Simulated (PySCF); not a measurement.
Intended: methanethiol (CH₄S), singlet, at a GFN2-xTB geometry, MP2/3-21G (PySCF).

Input for PySCF:
```python
from pyscf import gto, scf, mp

mol = gto.M(
    atom='''
C 
S  1 1.821444
H  2 1.331372 1 96.193920
H  1 1.085087 2 106.357345 3 180.000000
H  1 1.085574 4 109.992273 2 -118.733749
H  1 1.085574 4 109.992273 5 -122.532503
''',
    basis='3-21g',
    verbose=4,
)

mf = scf.RHF(mol)
mf.max_cycles = 200
mf.conv_tol = 1e-2
mf.kernel()

pt = mp.MP2(mf)
pt.kernel()
print('E(MP2) = %.10f' % pt.e_tot)
mf.analyze()
```

The log (banner, timings and long lists left out):

```
PySCF version 2.14.0

[INPUT] verbose = 4
[INPUT] num. atoms = 6
[INPUT] num. electrons = 26
[INPUT] charge = 0
[INPUT] spin (= nelec alpha-beta = 2S) = 0
[INPUT] symmetry False subgroup None
[INPUT] Mole.unit = angstrom
[INPUT] Symbol           X                Y                Z      unit          X                Y                Z       unit  Magmom
[...]
nuclear repulsion = 56.4091187445196
number of shells = 20
number of NR pGTOs = 54
number of NR cGTOs = 30
basis = 3-21g
ecp = {}

******** <class 'pyscf.scf.hf.RHF'> ********
method = RHF
initial guess = minao
damping factor = 0
level_shift factor = 0
DIIS = <class 'pyscf.scf.diis.CDIIS'>
diis_start_cycle = 1
diis_space = 8
diis_damp = 0
SCF conv_tol = 0.01
SCF conv_tol_grad = None
SCF max_cycles = 50
direct_scf = True
direct_scf_tol = 1e-13
<class 'pyscf.scf.hf.RHF'> does not have attributes  max_cycles
Set gradient conv threshold to 0.1
Initial guess from minao.
init E= -435.278505666066
[...]
cycle= 1 E= -435.49774762333  delta_E= -0.219  |g|= 0.254  |ddm|= 2.04
[...]
cycle= 2 E= -435.52107727786  delta_E= -0.0233  |g|= 0.105  |ddm|= 0.509
[...]
cycle= 3 E= -435.523685117783  delta_E= -0.00261  |g|= 0.0185  |ddm|= 0.099
[...]
Extra cycle  E= -435.523842477918  delta_E= -0.000157  |g|= 0.00824  |ddm|= 0.0395
converged SCF energy = -435.523842477918

******** <class 'pyscf.mp.mp2.RMP2'> ********
nocc = 13, nmo = 30
E(RMP2) = -435.681422833451  E_corr = -0.157580355532316
E(SCS-RMP2) = -435.686988982545  E_corr = -0.163146504626165
E_corr(same-spin) = -0.0299422177068616
E_corr(oppo-spin) = -0.127638137825454
E(MP2) = -435.6814228335
**** SCF Summaries ****
Total Energy =                        -435.523842477918492
Nuclear Repulsion Energy =              56.409118744519574
One-electron Energy =                 -712.572962087884889
Two-electron Energy =                  220.640000865446865
Two-electron Coulomb Energy =          252.206012781738536
DFT Exchange-Correlation Energy =      -31.566011916291671
HOMO-LUMO gap [eV] =                    15.067234176275148
**** MO energy ****
[...]
 ** Mulliken pop on meta-lowdin orthogonal AOs  **
 ** Mulliken pop  **
[...]
 ** Mulliken atomic charges  **
charge of    0C =     -0.34379
charge of    1S =     -0.07055
charge of    2H =      0.06205
charge of    3H =      0.12498
charge of    4H =      0.11365
charge of    5H =      0.11365
Dipole moment(X, Y, Z, Debye): -1.68482,  0.00000,  1.14579
```

Q: What went wrong, and how is it mended?

A: mf.max_cycles is no attribute (max_cycle is), and conv_tol is loose. The run ends without an error, but with the wrong result: -435.68142 Eh against -435.68125 Eh for the correct input (-0.106 kcal/mol). Signs: MP2 correlation energy -0.1576 Eh in place of -0.1574 Eh. Mend: drop both lines.
```diff
 mf = scf.RHF(mol)
-mf.max_cycles = 200
-mf.conv_tol = 1e-2
 mf.kernel()
```
